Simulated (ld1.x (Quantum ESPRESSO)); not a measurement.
# Building the TM potential for terbium (Tb) (BLYP, scalar-relativistic).

ld1.x (Quantum ESPRESSO) 7.5 input, shortened:

```
&input
   title='Tb', zed=65., rel=1, dft='BLYP', iswitch=3,
   config='[Xe] 4f8 5d1 6s2 6p0'
 /
 &inputp
   pseudotype=2, tm=.true., lloc=1,
   nlcc=.true.
 /
3
5S  1  0   2.00   0.00  1.95  1.95  0.0
5D  3  2   1.00   0.00  3.15  3.15  0.0
5P  2  1   6.00   0.00  1.40  1.40  0.0
 &test
   configts(1)='5s2 5p6 5d1 6s2 6p0'
 /
```

Occupied shells without a wave of their own: 6s. They enter only through the test configuration that unscreens the potential, and ld1.x also counts them in the model core charge.

All-electron outer shells of the reference configuration (BLYP, scalar-relativistic, ld1.x):

| shell | level (eV) | outermost node (bohr) | outermost maximum (bohr) |
| --- | --- | --- | --- |
| 4d | -153.56 | 0.26 | 0.55 |
| 5s | -51.04 | 0.64 | 1.18 |
| 5p | -27.65 | 0.69 | 1.33 |
| 4f | -8.72 | – | 0.55 |
| 6s | -4.06 | 1.57 | 3.32 |
| 5d | -2.27 | 0.77 | 1.97 |
| 6p | -1.20 | 1.90 | 4.60 |

Results:

```json
{
  "Cutoffs needed": "70 Ry and 90 Ry (the cutoffs (Ry, on a coarse ladder) from which the occupation-weighted sum of valence levels, in a spherical-Bessel basis at the reference potential, stays within 10 and 1 mRy of its value at 400 Ry)",
  "Ghost test": "no extra level below or beside the all-electron valence levels (s, d, p, f tested) (spherical-Bessel basis up to 400 Ry, 20 bohr box)",
  "Configuration tests": "1 of 7 tests not solved or not reliable; not counted: 5s2 5p6 5d1 6s1 6p1 (an occupied level unbound or not found, printed error -3.1 eV)"
}
```

ld1.x takes every shell without a wave as core, so the model core holds the 6s electrons as well and exchange and correlation see them twice. This cancels in the reference configuration, but the file is broken for other ones, and its errors say nothing about a proper core correction.

Generation and tests took about 3.2 s on one core of a shared server CPU.
